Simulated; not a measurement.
Results of a calculation; reference values are marked as such.
Species: Sn V. Configuration: [Kr] 4d10.

Level of theory: scalar-relativistic Kohn-Sham, revPBE, spin-unpolarised, spherical densities, point nucleus (a radial shooting solver on a logarithmic mesh with Libxc functionals).

Energy parts (eV):
total: -168004.271
kinetic: 175416.529
electron-nucleus: -404302.896
Hartree: 65343.085
exchange-correlation: -4460.989

Orbitals (lengths in bohr, moments of r in powers of bohr; <r^-3> diverges for s and p1/2; r(90%) holds 90 % of the orbital's charge):
orbital,occ.,eigenvalue (eV),<r^-3>,<r^2>,r(90%),<r^4>
1s,2,-29058.53,-,0.001143,0.0522,3.405e-06
2s,2,-4422.944,-,0.01857,0.194,0.0005923
2p,6,-3974.462,4696,0.01466,0.178,0.0004262
3s,2,-887.9021,-,0.1316,0.499,0.02642
3p,6,-741.3625,869.7,0.1323,0.507,0.02797
3d,10,-515.9413,119.6,0.1174,0.496,0.02546
4s,2,-176.2792,-,0.7566,1.18,0.8498
4p,6,-131.9855,156.7,0.8906,1.30,1.221
4d,10,-67.6136,15.06,1.341,1.64,3.129

The highest occupied level is 4d at -67.614 eV. For comparison, the ionisation energy in NIST's Atomic Spectra Database is 77.03 eV (measured). In exact Kohn-Sham theory the highest level is minus the ionisation energy, but local and semilocal functionals leave it too shallow, through self-interaction and a potential that decays too fast; potentials with the right tail come closer.

Time and hardware: the calculation behind this needed 0.14 s (wall time) on one thread (processor not recorded).
